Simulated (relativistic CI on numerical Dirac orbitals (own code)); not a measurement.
**Bk LXXXIV: computed level list**

Method of calculation: Dirac-Coulomb-Breit CI, separate exchange-only KLI orbitals for each configuration, model QED, unscaled Slater integrals (own radial code, finite nucleus).

Configuration list (outside the closed core [Ne]): 3s2.3p2, 3s2.3p.3d, 3s.3p3, 3s2.3d2, 3p4, 3s.3p2.3d, 3p2.3d2, 3s.3p.3d2, 3p3.3d, 3s2.3d.4s, 3s2.3d.4p, 3s2.3p.4s, 3s.3p.3d.4s, 3s2.3p.4p, 3p3.4s, 3s.3p.3d.4p. Levels of other configurations are missing.

The lowest level is 3s2.3p2 3P_0, with 67 % of that term; Hund's rules for 3s2.3p2 give 3P with J = 0, in agreement.

```tsv
No.	Configuration	Term	J	E (eV)	%	Landé g	jj configuration (%)
1	3s2.3p2	3P	0	0.00	67		3p1/2^2 (100)
2	3s2.3p2	3P	1	1356.08	100	1.478	3p1/2 3p3/2 (100)
3	3s2.3p2	1D	2	1368.19	66	1.142	3p1/2 3p3/2 (100)
4	3s.3p3(2P°)	3P°	2	1625.32	48	1.473	3s 3p3/2 (97)
5	3s.3p3(2P°)	1P°	1	1657.04	22	1.027	3s 3p3/2 (70)
6	3s2.3p.3d	3F°	2	1665.54	74	0.751	3p1/2 3d3/2 (98)
7	3s2.3p.3d	3D°	1	1740.48	36	0.908	3p1/2 3d3/2 (70)
8	3s.3p2(1S)<2S>.3d	3D	1	1941.91	48	0.460	3s 3p1/2^2 3d3/2 (100)
9	3s.3p2(1S)<2S>.3d	3D	2	1953.17	30	1.089	3s 3p1/2^2 3d3/2 (99)
10	3s2.3p.3d	3P°	2	1977.21	47	1.269	3p1/2 3d5/2 (99)
11	3s2.3p.3d	3F°	3	1980.77	47	1.088	3p1/2 3d5/2 (100)
12	3s.3p2(1S)<2S>.3d	3D	3	2247.54	39	1.318	3s 3p1/2^2 3d5/2 (100)
13	3s.3p2(1S)<2S>.3d	3D	2	2268.48	26	1.032	3s 3p1/2^2 3d5/2 (99)
14	3s2.3p2	3P	2	2736.23	65	1.305	3p3/2^2 (99)
15	3s2.3p2	1S	0	2765.03	67		3p3/2^2 (99)
16	3s.3p3(2D°)	3D°	2	2963.75	49	1.504	3s 3p1/2 3p3/2^2 (94)
17	3s.3p3(2D°)	3D°	3	2992.29	95	1.296	3s 3p1/2 3p3/2^2 (95)
18	3s.3p3(2P°)	3P°	0	3003.21	77		3s 3p1/2 3p3/2^2 (77)
19	3s.3p3(2D°)	1D°	2	3021.00	45	1.099	3s 3p1/2 3p3/2^2 (59)
20	3s.3p3(2P°)	3P°	1	3025.48	24	1.230	3s 3p1/2 3p3/2^2 (68)
21	3s.3p3(2P°)	3P°	1	3047.48	34	1.311	3s 3p1/2 3p3/2^2 (99)
22	3s2.3p.3d	3F°	3	3076.60	48	1.059	3p3/2 3d3/2 (95)
23	3s2.3p.3d	3P°	0	3092.89	77		3p3/2 3d3/2 (77)
24	3s2.3p.3d	3P°	1	3093.02	37	1.127	3p3/2 3d3/2 (68)
25	3s.3p3(2D°)	1D°	2	3095.89	31	1.045	3p3/2 3d3/2 (54)
26	3s.3p2(3P)<4P>.3d	5F	2	3257.29	35	1.084	3s 3p1/2 3p3/2 3d3/2 (88)
27	3s.3p2(3P)<4P>.3d	5D	0	3263.74	77		3s 3p1/2 3p3/2 3d3/2 (97)
28	3s.3p2(3P)<4P>.3d	5D	1	3266.86	48	1.087	3s 3p1/2 3p3/2 3d3/2 (100)
29	3s.3p2(3P)<4P>.3d	5F	3	3275.54	40	1.101	3s 3p1/2 3p3/2 3d3/2 (99)
30	3p4	3P	2	3300.06	33	1.244	3p3/2^2 (50)
```

Energies count from the lowest computed level; ° marks odd parity. Percentages are summed over parent terms; the parents shown are those of the largest component, closed shells are left out there, and <> holds an intermediate term. Filled j subshells are mostly left out of the jj labels.

The mean weight of the leading LS term, summed over parents, in these 30 levels is 51 %, and that of the leading jj configuration (from the same eigenvectors) 88 %, so jj coupling describes them better and the LS labels are nominal.

At this charge energies of transitions that change n are usually good to better than 1 %, and those within a shell (Δn = 0) to a few per cent.

LS names give the leading component of a level, which can be under half, so a name can repeat, a term be missing and a line seem to break the LS rules.

Run time: the run behind this needed 0.77 s of wall time on one thread (processor not recorded).
